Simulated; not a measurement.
Exchange energies: the exact (Fock) value of the Kohn-Sham orbitals and density-functional approximations, in hartree. Species: Cd+ [Kr] 4d10 5s1; Sn2+ [Kr] 4d10 5s2; Ag+ [Kr] 4d10; Sr [Kr] 5s2; Ca [Ar] 4s2. Method: non-relativistic Kohn-Sham, PBE, spin-polarised, spherical densities, point nucleus; computed with a radial shooting solver on a logarithmic mesh with Libxc functionals. Every spin shell is full or empty, so the densities are truly spherical. Functionals are evaluated on that one density, not self-consistently.

functional       Cd+      Sn2+       Ag+        Sr        Ca
exact       -148.651  -158.260  -143.764  -101.876  -35.1892
LDA          -141.34   -150.58   -136.63   -96.347   -32.598
B88          -148.71   -158.32   -143.83   -101.93   -35.196
revPBE       -148.25   -157.83   -143.38   -101.63   -35.138
RPBE         -148.33   -157.91   -143.47   -101.70   -35.184
PW91         -148.66   -158.27   -143.78   -101.90   -35.169
PW86         -148.42   -157.98   -143.55   -101.88   -35.347
WC           -147.37   -156.91   -142.52   -100.91   -34.690
SOGGA        -145.24   -154.67   -140.44   -99.329   -34.033
G96          -149.18   -158.82   -144.28   -102.21   -35.232
EV93         -148.28   -157.83   -143.43   -101.81   -35.506
TPSS         -148.27   -157.82   -143.42   -101.73   -35.249
SCAN         -148.93   -158.54   -144.04   -102.11   -35.285
MS2          -147.82   -157.35   -142.97   -101.41   -35.193
TASK         -145.31   -154.73   -140.51   -99.386   -34.107

Cost: 5 timed runs behind this took 0.24 to 0.32 s of wall time each (median 0.31 s), on one thread (processor not recorded).
